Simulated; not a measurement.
```yaml
crystal:
  periodic: [false, false, false]
  atoms:
    - {symbol: As, position_ang: [1.311918, -0.096314, -0.245928]}
    - {symbol: As, position_ang: [-1.303380, 0.268731, -0.145358]}
    - {symbol: Se, position_ang: [-1.609920, 2.495084, 0.269305]}
    - {symbol: Se, position_ang: [1.641257, -1.910239, -1.596375]}
    - {symbol: Se, position_ang: [-0.039875, -0.757261, 1.718367]}
basis:
  gaussian: {orbitals: def2-TZVPD, initial_orbitals: start.molden}
total_charge: -1
magnetization: {spin_polarized: true, initial_magnetization: 1}
hamiltonian: {xc: {name: wB97X-V}}
scf: {omitted_lower_state_checks: [starts]}
output: {orbitals: {seedname: orbitals}}
```

The file start.molden holds the orbitals of an earlier run on this structure, at another level or in another basis.

```sh
$ dft run in.yaml --threads 4 --pin off --events-out ev --progress --plain --max-ram 4787MiB
```

Task: Does this run fit into the memory that it is given?

Result: No. It has 279 basis functions, and the program plans for 7 GiB where 5 GiB are given.

Cost: the wB97X-V/def2-TZVPD single point behind this (5 atoms in its input) lasted 2.5 s of wall time on 4 threads of Arm Neoverse V2. The host was shared, and the program was a development build.
